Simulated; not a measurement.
Hs8+, configuration [Rn] 5f12 7p2 (not the ground configuration). Method: Dirac Kohn-Sham, BLYP, spin-unpolarised, spherical densities, finite nucleus; open shells fill j = l - 1/2 first; Fermi nuclear charge, rms radius 5.97 fm (estimated from 0.836 A^(1/3) + 0.57 fm); computed with a radial shooting solver on a logarithmic mesh with Libxc functionals. Some entries of the table are withheld. Estimate them.

| orbital | occ. | eigenvalue (hartree) | <r> (bohr) | r(max) (bohr) |
|---|---|---|---|---|
| 1s1/2 | 2 | -6380.310 | 0.01052 | 0.005810 |
| 2s1/2 | 2 | -1277.350 | 0.04319 | 0.03715 |
| 2p1/2 | 2 | -1242.522 | 0.03386 | 0.02481 |
| 2p3/2 | 4 | -917.9011 | 0.04654 | 0.03611 |
| 3s1/2 | 2 | -342.0494 | 0.1139 | 0.1064 |
| 3p1/2 | 2 | -325.2049 | 0.1056 | 0.09709 |
| 3p3/2 | 4 | -247.3838 | 0.1282 | 0.1191 |
| 3d3/2 | 4 | -220.9337 | 0.1095 | 0.09030 |
| 3d5/2 | 6 | -207.0294 | 0.1158 | 0.09579 |
| 4s1/2 | 2 | -98.91237 | 0.2446 | (1) |
| 4p1/2 | 2 | -90.78142 | 0.2404 | 0.2299 |
| 4p3/2 | 4 | -68.93502 | 0.2822 | 0.2705 |
| 4d3/2 | 4 | -56.22195 | 0.2741 | 0.2566 |
| 4d5/2 | 6 | -52.55819 | 0.2854 | 0.2673 |
| 4f5/2 | 6 | -35.83837 | 0.2653 | 0.2197 |
| 4f7/2 | 8 | -34.77697 | 0.2707 | 0.2243 |
| 5s1/2 | 2 | -28.09940 | (2) | 0.4717 |
| 5p1/2 | 2 | -24.54483 | 0.4969 | 0.4774 |
| 5p3/2 | 4 | -18.44708 | 0.5799 | 0.5547 |
| 5d3/2 | 4 | -13.24285 | (3) | 0.5767 |
| 5d5/2 | 6 | -12.35282 | (4) | 0.5992 |
| 6s1/2 | 2 | -8.25852 | 0.9928 | 0.9409 |
| 6p1/2 | 2 | -6.99214 | 1.056 | 0.9897 |
| 5f5/2 | 6 | -6.28438 | 0.7584 | 0.6560 |
| 5f7/2 | 6 | -6.10496 | 0.7744 | 0.6686 |
| 6p3/2 | 4 | -5.65029 | 1.239 | 1.161 |
| 7p1/2 | 2 | -3.05791 | 2.100 | 2.035 |
| 7p3/2 | 0 | -2.67841 | 2.375 | 2.329 |

Answer. 
(1) 4s1/2 r(max) (bohr): 0.2355
(2) 5s1/2 <r> (bohr): 0.4873
(3) 5d3/2 <r> (bohr): 0.6177
(4) 5d5/2 <r> (bohr): 0.6431

Timing: the run behind this took 0.17 s on one thread (processor not recorded).
